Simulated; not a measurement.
Reactions of CH7ClSSi2, SMILES `S[SiH2][SiH2]CCl`.

Program: an electronic-structure code. Geometries: PBE0-D4/def2-TZVP. ΔE: electronic, gas phase. CBS: MP2 limit from def2 TZ/QZ plus the TZ coupled-cluster correction, frozen cores. This one scheme is used for every species. Double bonds are as drawn, so ΔE can hold a change between cis and trans. DFT in def2-TZVPP. def2 core potentials past Kr. For Ge, Sn, Te outer-core shells are correlated without core-valence functions, which leaves a few kJ/mol of doubt a bond. Scalar relativity is left out up to krypton. One conformer a species, not always the lowest. Close contacts that the SMILES don't draw, and that count in the energies: S···Al 2.57 Å in `C=[C]([AlH2])[SiH2]S`.

```
                                                                               reaction  PBE-D4 (kJ/mol)
                                       `S[SiH2][SiH2]CCl` + H₂ → `C[SiH2][SiH2]S` + HCl              -93
                  `S[SiH2][SiH2]CCl` + `OC(F)[TeH]` → `O[SiH2][SiH2]CCl` + `FC(S)[TeH]`               -5
                `S[SiH2][SiH2]CCl` + `CCBO[SiH3]` → `[SiH3][SiH2]CCl` + `CCB(S)O[SiH3]`              -26
      `S[SiH2][SiH2]CCl` + `[CH3][AlH][SiH3]` → `[SiH3][SiH2]CCl` + `[CH3][AlH][SiH2]S`                0
       `S[SiH2][SiH2]CCl` + `C=[CH][SnH2][F]` → `C=C[SiH2][SiH2]S` + `[F][SnH2][CH2]Cl`               -9
                      `S[SiH2][SiH2]CCl` + `C/N=C/NC` → `CN[SiH2]CCl` + `C/N=C\[SiH2]S`               -2
                          `S[SiH2][SiH2]CCl` + `CCCCSC` → `CS[SiH2][SiH2]S` + `CCCCCCl`              -85
                    `S[SiH2][SiH2]CCl` + `CC(O)(F)F` → `O[SiH2][SiH2]S` + `CC(F)(F)CCl`              -72
`S[SiH2][SiH2]CCl` + `C=[C]([AlH2])[GeH3]` → `C=[C]([AlH2])[SiH2]S` + `ClC[SiH2][GeH3]`              -65
      `S[SiH2][SiH2]CCl` + `[OH][GeH2][SiH3]` → `[OH][GeH2][SiH2]S` + `[SiH3][SiH2]CCl`               -5
```

(1) Give the CCSD(T)/CBS values in the same order. (Estimate.)

Largest T1 diagnostic: 0.013, for `C=[CH][SnH2][F]`.

## Answers

(1) The program gave: -98, -23, -23, -1, -7, -30, -85, -86, -55, -6 kJ/mol.

Wall times of runs on species here (2 to 18 atoms): PBE-D4/def2-TZVPP single point (29 runs), 0.1 to 7 s each on 2 to 4 threads, plus one NVIDIA H100 GPU for 3 of the runs; PBE0-D4/def2-TZVPP single point (29 runs), 0.05 to 10 s each on 2 to 4 threads, plus one NVIDIA H100 GPU for 3 of the runs; CCSD(T)/def2-TZVPP single point (29 runs), 0.1 s to 15 min each on 2 to 4 threads, plus one NVIDIA H100 GPU for 3 of the runs; PBE0-D4/def2-TZVP vibrational analysis (15 runs), 0.15 s to 4 min each on 2 to 4 threads. They ran on various AMD EPYC, Arm Neoverse and Intel Xeon processors (where recorded). Some hosts and some GPUs were shared, and the program was a development build.
